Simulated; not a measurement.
Species: Eu52+. Configuration: [Ne] 3s1 (the NIST ground configuration).

All-electron calculation, Dirac Kohn-Sham, PBEsol, spin-unpolarised, spherical densities, finite nucleus; Fermi nuclear charge, rms radius 5.1115 fm. Program: a radial shooting solver on a logarithmic mesh with Libxc functionals.

Energy parts (eV):
total: -216331.06
kinetic: 239699.37
electron-nucleus: -472618.24
Hartree: 19650.62
exchange-correlation: -3062.82

Orbitals (lengths in bohr, moments of r in powers of bohr):
orbital  occ.  eigenvalue (eV)      <r>      <r^2>  small-component weight
1s1/2       2        -52245.97  0.02231  0.0006784                5.50e-02
2s1/2       2        -11636.82  0.09300    0.01024                1.25e-02
2p1/2       2        -11291.08  0.07759   0.007407                1.25e-02
2p3/2       4        -10618.50  0.08399   0.008547                1.17e-02
3s1/2       1        -4795.212   0.2228    0.05667                4.98e-03

The highest occupied level is 3s1/2 at -4795.2 eV. The electron density at the nucleus is 5.719e+05 e/bohr^3. Summed over all electrons, <r^2> = 0.1275 bohr^2, which gives a Langevin (diamagnetic) susceptibility term of -0.101 x 10^-6 cm^3/mol. For comparison, the ionisation energy in NIST's Atomic Spectra Database is 4838 eV (theoretical). In exact Kohn-Sham theory the highest level is minus the ionisation energy, but local and semilocal functionals leave it too shallow, through self-interaction and a potential that decays too fast; potentials with the right tail come closer. The density falls to 0.001 e/bohr^3 at r = 0.59 bohr.

Run on one thread of a shared host, so times are rough (Intel(R) Xeon(R) Platinum 8488C): 0.04 s of CPU time, 0.04 s wall, 13 iterations on 2189 mesh points.

Beside tabulated values, note that spin-unpolarised runs miss the spin-polarisation part of the exchange energy of open shells.
